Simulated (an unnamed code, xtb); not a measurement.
# C2H4AlI: 4 structures ranked

4 gas-phase structures of C2H4AlI, found in a search over its isomers (lower ones may exist). Each was relaxed with GFN2-xTB; where two conformers were screened, the lower at r2SCAN-D4/def2-SVP//GFN2-xTB is listed:

A. `C[C][AlH][I]`, a triplet
B. a singlet given by its coordinates
C. a singlet given by its coordinates
D. `C=[CH][AlH][I]`, a singlet

B (Å):

```json
{"atom": "C", "x (Å)": "0.7657", "y (Å)": "-1.1352", "z (Å)": "1.8097"}
{"atom": "C", "x (Å)": "0.7484", "y (Å)": "-2.5319", "z (Å)": "0.8974"}
{"atom": "Al", "x (Å)": "-0.6804", "y (Å)": "-2.3632", "z (Å)": "2.1912"}
{"atom": "I", "x (Å)": "-2.7543", "y (Å)": "-3.1241", "z (Å)": "3.3982"}
{"atom": "H", "x (Å)": "1.6848", "y (Å)": "-1.0414", "z (Å)": "2.3881"}
{"atom": "H", "x (Å)": "0.6793", "y (Å)": "-0.2462", "z (Å)": "1.1850"}
{"atom": "H", "x (Å)": "1.6546", "y (Å)": "-3.1195", "z (Å)": "1.0442"}
{"atom": "H", "x (Å)": "0.6649", "y (Å)": "-2.3180", "z (Å)": "-0.1679"}
```

Close contacts (Å): C1–C2 1.67, C1–Al3 1.94, C2–Al3 1.93, Al3–I4 2.52, C1–H5 1.09, C1–H6 1.09, C2–H7 1.09, C2–H8 1.09.

C (Å):

```yaml
atoms:
  - { symbol: C, position_ang: [1.1274, -2.2412, 2.7522] }
  - { symbol: C, position_ang: [1.7835, -1.9259, 1.7930] }
  - { symbol: Al, position_ang: [-0.6479, -1.6390, 1.0616] }
  - { symbol: I, position_ang: [-1.0979, -3.9257, 0.1039] }
  - { symbol: H, position_ang: [0.6440, -2.5418, 3.6419] }
  - { symbol: H, position_ang: [2.4045, -1.6714, 0.9776] }
  - { symbol: H, position_ang: [-0.0813, -0.5430, 0.1382] }
  - { symbol: H, position_ang: [-1.4613, -1.1661, 2.2822] }
```

Close contacts (Å): C1–C2 1.20, C1–Al3 2.52, C2–Al3 2.56, Al3–I4 2.52, C1–H5 1.06, C2–H6 1.06, Al3–H7 1.54, Al3–H8 1.54.

Question: Estimate their order in r2SCAN-D4/def2-SVP//GFN2-xTB energy at these geometries, lowest first.

Answer: Calculated order at r2SCAN-D4/def2-SVP//GFN2-xTB: D (0.000), B (0.861), C (1.837), A (2.034) eV.

Energies above the lowest of each column, in eV; the last columns are at r2SCAN-D4/def2-SVP geometries and were run for some of them only (a dash: not run or not comparable):

```json
{"structure": "D", "GFN2-xTB": "0.000", "HF/STO-3G": "0.000", "r2SCAN-D4/def2-SVP//GFN2-xTB": "0.000", "r2SCAN-D4/def2-SVP": "0.000", "CCSD(T)/def2-SVP + ΔMP2/def2-TZVPP": "0.000"}
{"structure": "B", "GFN2-xTB": "1.362", "HF/STO-3G": "1.266", "r2SCAN-D4/def2-SVP//GFN2-xTB": "0.861", "r2SCAN-D4/def2-SVP": "0.840", "CCSD(T)/def2-SVP + ΔMP2/def2-TZVPP": "0.941"}
{"structure": "C", "GFN2-xTB": "0.675", "HF/STO-3G": "2.395", "r2SCAN-D4/def2-SVP//GFN2-xTB": "1.837", "r2SCAN-D4/def2-SVP": "–", "CCSD(T)/def2-SVP + ΔMP2/def2-TZVPP": "–"}
{"structure": "A", "GFN2-xTB": "–", "HF/STO-3G": "1.105", "r2SCAN-D4/def2-SVP//GFN2-xTB": "2.034", "r2SCAN-D4/def2-SVP": "–", "CCSD(T)/def2-SVP + ΔMP2/def2-TZVPP": "–"}
```

Every level run on D puts it lowest or level with the lowest. Some further structures that were screened fall inside this span and aren't listed. Flexible structures stand in one conformer each, not always the lowest. Frequencies (r2SCAN-D4/def2-SVP) were run for B, D alone. GFN2-xTB has no spin polarisation and isn't compared across spin states. Open shells are spin-unrestricted. Atoms past krypton carry core potentials in the def2 sets, without spin–orbit terms. ΔMP2 is the change of the MP2 energy from the smaller to the larger basis.

Programs: unnamed code, xtb 6.7.1.

Wall-clock times with 8 atoms in the input: unnamed code (16 runs), 1.9 s to 5.5 min each. They ran on one thread of AMD EPYC (Zen 3). The hosts were shared with other jobs. The unnamed code was a development build.
